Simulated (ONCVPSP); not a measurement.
Pseudopotential generation for americium: ONCV, LDA (Perdew-Wang 92), scalar-relativistic.

Am, optimised norm-conserving Vanderbilt (ONCV), made with ONCVPSP 4.0.1 (LDA (Perdew-Wang 92), scalar-relativistic). Core [Xe] 4f14 5d10 5f6, reference 6s2 6p6 6d1 7s1.5 7p0.5. Waves: 6s+7s: rc 2.50 bohr, ncon 4, nbas 8, qcut 3.7 1/bohr, 2 projectors; 6p+7p: rc 3.15 bohr, ncon 5, nbas 8, qcut 3.9 1/bohr, 2 projectors; 6d: rc 3.15 bohr, ncon 4, nbas 9, qcut 4.6 1/bohr, 2 projectors, debl 2.1 Ha. Local part: polynomial inside 2.05 bohr (lpopt 5, dvloc0 0 Ha). Core correction: none.

Poles of the logarithmic derivatives, all-electron (AE) and pseudo (PS). s: poles at -1.9, 2.2 (AE) and -1.9, 1.9, 3.5 (PS) Ha. p: poles at -0.9, 1.6 (AE) and -0.9, 1.5, 3.9 (PS) Ha. d: poles at 0.2, 2.8 (AE) and 0.2, 2.8 (PS) Ha. Test radii: s 2.54, p 3.19, d 3.19 bohr.

- Cutoffs needed: 5.6 Ha and 15 Ha (the cutoffs (Ha) at which the residual kinetic energy of the hardest occupied pseudo-wave falls to 1 and 0.1 mHa per electron)
- Ghost test: no bound ghost flagged; no localised positive-energy state flagged
- Largest excitation error: -1.8 meV (all-electron minus pseudo) for 6s2 6p6 6d1 7s1 7p0, out of 4 test configurations

Timing: the ONCVPSP run behind this took 5.9 s (wall time) on one thread (processor not recorded).
